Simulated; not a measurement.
Starting geometry of a relaxation: SiCBr4, start arrangement: two intended bridges, planar ring.

```xyz
6

Si     0.0000     0.0000    -1.6742
C      0.0000     0.0000     1.7908
Br     0.0000     0.0000    -3.9842
Br     0.0000     0.0000     3.7508
Br     1.7951     0.0000     0.0583
Br    -1.7951     0.0000     0.0583
```
Charge 0, spin multiplicity 1.

The numbers are results of PBE-D3(BJ)/def2-TZVP, restricted, not measurements.

After 19 energy evaluations the energy has fallen by 250.1 kJ/mol and the atoms rearrange to a network that is three-dimensional, 6 bonds (2 Br with 1 neighbour, 2 Br with 2 neighbours, 1 C with 3 neighbours, 1 Si with 3 neighbours). Against the start: Newly counted as bonds: C2–Br5 (2.49 → 2.23 Å), C2–Br6 (2.49 → 2.23 Å). The end point (Cs): minimum.

Final geometry:
```xyz
6

Si     0.0000     0.9371    -1.0006
C      0.0000    -0.7625     1.5362
Br     0.0000     0.1304    -3.1304
Br     0.0000     0.9359     2.4752
Br     1.6696    -0.6205     0.0597
Br    -1.6696    -0.6205     0.0597
```

Another start of this set ends 202.3 kJ/mol lower at this level (BrC(Br)=[Si](Br)Br; Cs). The run left the plane of its flat start without a push: numerical noise or an electronic solution of lower symmetry broke it. Bonds are judged by distance (1.2 times the sum of covalent radii, 1.32 for bridging hydrogen, 1.5 where pieces are held stiffly; atoms across a flat four-ring of two O, N, S or halogen bridges, and doubly bridged s-block atoms, are not joined).
